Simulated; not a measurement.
`[CH3][SnH]([OH])[OH]` + `[OH][Ge][Br]` → `[CH3][SnH]([OH])[Br]` + `[OH][Ge][OH]`  (redistribution)

Gas-phase electronic energies from the program, PBE0-D4/def2-TZVP geometries. CBS: MP2 limit from def2 TZ/QZ plus the TZ coupled-cluster correction, frozen cores. Functionals use def2-TZVPP. Elements past krypton have def2 core potentials. For Br, Ge, Sn outer-core shells are correlated without core-valence functions, which leaves a few kJ/mol of doubt a bond. Scalar relativity is left out up to krypton. Each species was taken in one conformer, which may not be the lowest.

(1) Is it downhill or uphill in electronic energy at CCSD(T)/CBS, and by how much? (Estimate.)

(2) What do these levels give: B97M-V, PBE0-D4, r2SCAN, PBE0, r2SCANh, BHLYP? (An estimate is asked.)

Largest T1 diagnostic among the species: 0.015.

Results:

(1) The program gave: Downhill: ΔE = -0.33 eV.

(2) The program gave: B97M-V -0.30, PBE0-D4 -0.30, r2SCAN -0.30, PBE0 -0.30, r2SCANh -0.31, BHLYP -0.33 eV.

From PBE to PBE0 (25 % exact exchange), in def2-TZVPP and without D4, ΔE moves by −0.05 eV. At CCSD(T), def2-SVP lies −0.05 eV from the extrapolated value and def2-TZVPP +0.01 eV.

Wall-clock times of runs on species here (4 to 10 atoms): PBE0-D4/def2-TZVPP single point (4 runs), 1.4 to 2.6 s each; CCSD(T)/def2-TZVPP single point (4 runs), 18 s to 2.4 min each. They ran on 2 to 4 threads of Intel Xeon Platinum 8488C (where recorded). Some hosts were shared, and the program was a development build.
